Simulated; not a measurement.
A set of 12 reactions (substitution), with CCSD(T)/CBS values in kJ/mol:

```json
{"reaction": "`C/C=C/O` + HI → `C/C=C/I` + H₂O", "ΔE": "-30.4"}
{"reaction": "`CC(C)CCCl` + HCl → `CC(C)CCl` + `CCl`", "ΔE": "25.5"}
{"reaction": "`C#CCBCC` + `N=C[SeH]` → `CC[Se]C=N` + `BCC#C`", "ΔE": "34.1"}
{"reaction": "`C=CN=O` + `C=C(N)S` → `C=CNC(=C)S` + `N=O`", "ΔE": "34.7"}
{"reaction": "`N=C(N)Cl` + `BO` → `BOC(=N)Cl` + NH₃", "ΔE": "57.1"}
{"reaction": "`C=C([SiH3])[SiH2]O` + `BO` → `BOC(=C)[SiH3]` + `O[SiH3]`", "ΔE": "83.7"}
{"reaction": "`CC(C)(C)N` + `F[Si](F)(F)S` → `CS[Si](F)(F)F` + `CC(C)N`", "ΔE": "23.1"}
{"reaction": "`CC(C)Cl` + `N[SiH](O)Br` → `CN[SiH](O)Br` + `CCCl`", "ΔE": "54.1"}
{"reaction": "`FCC1(F)CC1` + NH₃ → `NC1(F)CC1` + `CF`", "ΔE": "14.9"}
{"reaction": "`CC[Si]SC` + `C#CO` → `C#COCC` + `CS[SiH]`", "ΔE": "41.3"}
{"reaction": "`CC1=C(F)C1` + HBr → `FC1=C(Br)C1` + CH₄", "ΔE": "34.5"}
{"reaction": "`C[SiH]1NP1` + `NB(O)F` → `COB(N)F` + `N1[SiH2]P1`", "ΔE": "100.2"}
```

Computed with an electronic-structure code on PBE0-D4/def2-TZVP structures; ΔE is electronic, products minus reactants. CCSD(T)/CBS adds triple-zeta CCSD(T) − MP2 to the extrapolated MP2 energy (def2 sets, frozen cores). This one scheme is used for every species. Double bonds are as drawn, so ΔE can hold a change between cis and trans. Functionals use def2-TZVPP. B3LYP here is the variant with VWN-RPA as its local correlation; programs differ in this. def2 core potentials past Kr. For Br, I, Se outer-core shells are correlated without core-valence functions, which leaves a few kJ/mol of doubt a bond. Scalar relativity is left out up to krypton. Each species was taken in one conformer, which may not be the lowest.

Task: Give the mean, mean absolute and largest difference (level minus CCSD(T)/CBS, kJ/mol) for: r2SCAN-D4, PBE0-D4, B3LYP-D4, B2PLYP, PBE, r2SCAN, PBE0, MP2/def2-TZVPP, CCSD(T)/def2-TZVPP, HF/def2-QZVPP, MP2/def2-QZVPP, SCS-MP2/def2-QZVPP, HF/CBS(def2), MP2/CBS(def2). (Best estimate.)

Result: the program gave:
```
             level  mean  mean absolute  largest
         r2SCAN-D4   1.1            5.6     17.9
           PBE0-D4   0.3            4.9     16.1
          B3LYP-D4  -2.4            6.3     15.2
            B2PLYP  -2.0            5.7     12.9
               PBE  -1.9            8.5     19.3
            r2SCAN   0.8            6.2     18.6
              PBE0  -0.3            6.4     19.2
    MP2/def2-TZVPP   0.9            3.4     -6.3
CCSD(T)/def2-TZVPP  -0.3            2.7      8.0
     HF/def2-QZVPP  -3.8           11.0     25.0
    MP2/def2-QZVPP   1.1            3.8     -8.0
SCS-MP2/def2-QZVPP  -1.6            2.0     -4.3
      HF/CBS(def2)  -3.8           11.0     24.8
     MP2/CBS(def2)   1.3            4.2    -11.0
```

The largest T1 diagnostic in the set is 0.016, for `CS[SiH]` (customary mark 0.02).

CCSD(T)/CBS is a level of theory with its own doubt, and the functionals carry their triple-zeta basis error, so these figures describe this set and don't rank the functionals.

Wall times of runs on species here (2 to 17 atoms): PBE0-D4/def2-TZVPP single point (46 runs), 0.2 to 16 s each on 2 to 4 threads, plus one NVIDIA H100 GPU for one of the runs; B3LYP-D4/def2-TZVPP single point (46 runs), 0.25 to 26 s each on 2 to 4 threads, plus one NVIDIA H100 GPU for one of the runs; CCSD(T)/def2-QZVPP single point (12 runs), 0.95 to 37 s each on 2 to 4 threads, plus one NVIDIA H100 GPU for one of the runs; PBE0-D4/def2-TZVP relaxation (46 runs), 0.65 s to 3.4 min each on 2 to 4 threads, plus one NVIDIA H100 GPU for 3 of the runs; CCSD(T)/def2-TZVPP single point (46 runs), 0.25 s to 20 min each on 2 to 4 threads, plus one NVIDIA H100 GPU for 3 of the runs; PBE0-D4/def2-TZVP vibrational analysis (35 runs), 0.8 s to 5.1 min each on 2 to 4 threads. They ran on various AMD EPYC, Arm Neoverse and Intel Xeon processors (where recorded). Some hosts and some GPUs were shared with other jobs. The program was a development build.
